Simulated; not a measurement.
## Abstraction of F: SiH(CH3)F2 + C2H3Sn → SiH(CH3)F + C2H3FSn

Species: SiH(CH3)F2, singlet; C2H3Sn `C#[C][SnH2]`, doublet; SiH(CH3)F, doublet; C2H3FSn `C#[C][SnH2][F]`, singlet. A radical takes F: the energy is the difference in strength between the Si–F bond broken and the Sn–F bond made.

Shapes, held fixed at every level: PBE0-D4/def2-TZVP. Programs: an electronic-structure code. The zero-point and thermal change to 298 K, harmonic and unscaled (PBE0-D4/def2-TZVP), is -1.8 kJ/mol.

```
                level                   kind  ΔH(298 K) (kJ/mol)  less CCSD(T)/def2-TZVPP
         MP2/def2-SVP    perturbation theory              +169.5                    -18.6
       MP2/def2-TZVPP    perturbation theory              +183.2                     -4.9
     SPW92/def2-TZVPP                    LDA              +186.3                     -1.8
  BHLYP-D4/def2-TZVPP          global hybrid              +190.1                     +2.0
   PBE0-D4/def2-TZVPP          global hybrid              +178.4                     -9.7
r2SCAN0-D4/def2-TZVPP          global hybrid              +187.8                     -0.3
      CCSD/def2-TZVPP  coupled cluster or CI              +190.5                     +2.4
   CCSD(T)/def2-TZVPP  coupled cluster or CI              +188.1                      0.0
```

The highest level, CCSD(T)/def2-TZVPP, gives ΔH(298 K) = +188.1 kJ/mol; the levels span +169.5 to +190.5. The column of differences is taken from that level and isn't an error. No measured value is set beside it here. Open shells run unrestricted. For atoms past krypton def2 sets carry core potentials with scalar relativity. Outer-core shells of Sn are correlated in most correlated rows, in sets that cover them unevenly.

Time and hardware: 28 timed runs behind this (inputs of 6 to 8 atoms) took 1 s to 3.2 min of wall time each (median 5 s), on 2 threads of AMD EPYC 7R13 (where recorded), plus one NVIDIA H100 GPU for one of the runs. Of these: BHLYP-D4/def2-TZVPP single point (4 runs), 2.5 to 5.5 s each on 2 threads; PBE0-D4/def2-TZVP vibrational analysis (4 runs), 52 s to 3.2 min each on 2 threads. The times give a sense of scale, and aren't a controlled comparison. Some hosts and some GPUs were shared, so the times are rough. The program was a development build.
